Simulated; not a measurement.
Reactions of `[OH][Al]([OH])[OH]`.

Isolated molecules relaxed with PBE0-D4/def2-TZVP; ΔE leaves out vibrations. CCSD(T)/CBS adds triple-zeta CCSD(T) − MP2 to the extrapolated MP2 energy (def2 sets, frozen cores). This one scheme is used for every species. Elements past krypton have def2 core potentials. For Br, Ge, Mg, Sn, Zr outer-core shells are correlated without core-valence functions, which leaves a few kJ/mol of doubt a bond. Scalar relativity is left out up to krypton. Each species was taken in one conformer, which may not be the lowest.

| reaction | CCSD(T)/CBS(def2) (kcal/mol) |
| --- | --- |
| `[OH][Al]([OH])[OH]` + `C#[C][Zr]([OH])([OH])[F]` → `C#[C][Al]([OH])[OH]` + `[OH][Zr]([OH])([OH])[F]` | -5.6 |
| `[OH][Al]([OH])[OH]` + `[CH3][Sn-]1[O]C(C(F)(F)F)=CC(C(F)(F)F)=[O+]1` → `[OH][Al-]1([OH])[O]C(C(F)(F)F)=CC(C(F)(F)F)=[O+]1` + `[CH3][Sn][OH]` | -3.8 |
| `[OH][Al]([OH])[OH]` + `C=C([SiH3])NC` → `C[NH][Al]([OH])[OH]` + `C=C(O)[SiH3]` | 20.5 |
| `[OH][Al]([OH])[OH]` + `[OH][GeH]([SiH3])[SiH3]` → `[OH][Al]([OH])[SiH3]` + `[OH][GeH]([OH])[SiH3]` | ? |
| `[OH][Al]([OH])[OH]` + `[SiH3]C[O][SnH3]` → `[OH][Al]([OH])[SiH3]` + `OC[O][SnH3]` | ? |
| `[OH][Al]([OH])[OH]` + `NC[SiH](O)Br` → `N[CH2][Al]([OH])[OH]` + `O[SiH](O)Br` | 9.6 |
| `[OH][Al]([OH])[OH]` + `[F][Mg][Cl]` → `[OH][Al]([OH])[Cl]` + `[OH][Mg][F]` | 12.6 |
| `[OH][Al]([OH])[OH]` + `C[SiH](Cl)Br` → `[OH][Al]([OH])[Br]` + `C[SiH](O)Cl` | -7.2 |

(1) Fill in the missing values. (Estimate.)

Largest T1 diagnostic: 0.017, for `C#[C][Zr]([OH])([OH])[F]`.

Answers

(1) The program gave: `[OH][Al]([OH])[OH]` + `[OH][GeH]([SiH3])[SiH3]` → `[OH][Al]([OH])[SiH3]` + `[OH][GeH]([OH])[SiH3]`: +25.6 kcal/mol; `[OH][Al]([OH])[OH]` + `[SiH3]C[O][SnH3]` → `[OH][Al]([OH])[SiH3]` + `OC[O][SnH3]`: +39.1 kcal/mol.

Wall-clock times of runs on species here (3 to 19 atoms): PBE0-D4/def2-TZVP relaxation (24 runs), 2.8 to 87 s each on 2 to 11 threads, plus one NVIDIA H100 GPU for 3 of the runs; PBE0-D4/def2-TZVP vibrational analysis (16 runs), 5.5 s to 2.8 min each on 2 to 4 threads. They ran on various AMD EPYC, Arm Neoverse and Intel Xeon processors (where recorded). Some hosts and some GPUs were shared with other jobs. The program was a development build.
